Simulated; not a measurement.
Wavefunction ladder for C$_{2}$H$_{8}$MoN$_{2}$ (`[CH3][Mo]([CH3])(=[NH])=[NH]`)

Z-matrix (Å, degrees):
```
C
Mo 1 2.110
H 1 1.095 2 108.3
H 1 1.095 2 108.3 3 119.0
H 1 1.091 2 113.4 3 -120.5
C 2 2.110 1 115.0 3 -59.5
N 2 1.725 1 107.3 3 59.8
N 2 1.725 1 107.3 3 -178.9
H 6 1.091 2 113.4 1 -179.7
H 6 1.095 2 108.3 1 -59.3
H 6 1.095 2 108.4 1 59.8
H 7 1.011 2 152.1 1 117.9
H 8 1.011 2 152.0 1 -117.9
```

The species carries charge 0 and has multiplicity 1. Correlated methods include outer-core shells of Mo, which these sets cover unevenly. Mo: def2 effective core potential. The structure was optimised at the PBE0-D4/def2-TZVP level. It is one conformer, not always the lowest. Frozen core, restricted reference.

```
     basis     HF (Eh)  MP2 corr.  CCSD corr.       (T)  CCSD(T) total
  def2-SVP  -256.58726   -1.10199    -1.07483  -0.05775     -257.71984
def2-TZVPP  -256.84240   -1.40997    -1.36424  -0.08300     -258.28964
def2-QZVPP  -256.85664   -1.50711           –         –              –
```

Wall times of runs on this molecule (13 atoms): PBE0-D4/def2-SVP single point, 0.85 s; PBE0-D4/def2-QZVPP single point, 6 s; MP2/def2-QZVPP single point, 21 s; CCSD(T)/def2-TZVPP single point, 4 min. They ran on 4 threads of Intel Xeon 6975P-C. The hosts were shared with other jobs. The program was a development build.
